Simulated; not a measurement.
**Ligand exchange: C3H3F3 + I2 → C2F3I + CH3I**

Species: C3H3F3 `CC(F)=C(F)F`, singlet; I2 (iodine), singlet; C2F3I (trifluoroiodoethylene) `FC(F)=C(F)I`, singlet; CH3I (methyl iodide) `CI`, singlet. The partners trade CH3 for I: C–CH3 and I–I bonds give way to C–I and I–CH3.

Shapes, held fixed at every level: PBE0-D4/def2-TZVP. Programs: an electronic-structure code. The zero-point and thermal change to 298 K, harmonic and unscaled (PBE0-D4/def2-TZVP), is -4.8 kJ/mol.

```csv
level,kind,ΔH(298 K) (kJ/mol),less CCSD(T)/def2-TZVPP,core time (sum over the molecules)
SPW92/def2-TZVPP,LDA,+90.1,+12.7,9.6 s
PBE-D4/def2-TZVPP,GGA,+86.6,+9.2,18 s
BHLYP-D4/def2-TZVPP,global hybrid,+103.2,+25.8,22 s
r2SCAN0-D4/def2-TZVPP,global hybrid,+95.0,+17.6,37 s
wB97M-V/def2-TZVPP,range-separated hybrid,+90.5,+13.1,71 s
MP2/def2-SVP,perturbation theory,+95.1,+17.7,–
MP2/def2-TZVPP,perturbation theory,+71.9,-5.5,–
CCSD(T)/def2-TZVPP,coupled cluster or CI,+77.4,0.0,16 min
```

The highest level, CCSD(T)/def2-TZVPP, gives ΔH(298 K) = +77.4 kJ/mol; the levels span +71.9 to +103.2. The column of differences is taken from that level and isn't an error. No measured value is set beside it here. For atoms past krypton def2 sets carry core potentials with scalar relativity. Outer-core shells of I are correlated in most correlated rows, in sets that cover them unevenly. Core time is wall time times threads, on shared x86 and Arm servers, and rough.

Cost: 32 timed runs behind this (inputs of 2 to 9 atoms) took 0.3 s to 3.1 min of wall time each (median 2 s), on 4 threads of Arm Neoverse V1 or Arm Neoverse V2 (where recorded). Of these: PBE-D4/def2-TZVPP single point (4 runs), 0.65 to 2.1 s each; PBE0-D4/def2-TZVP vibrational analysis (4 runs), 3.5 s to 1.9 min each. This isn't a like-for-like benchmark. Some hosts were shared, so the times are rough. The program was a development build.
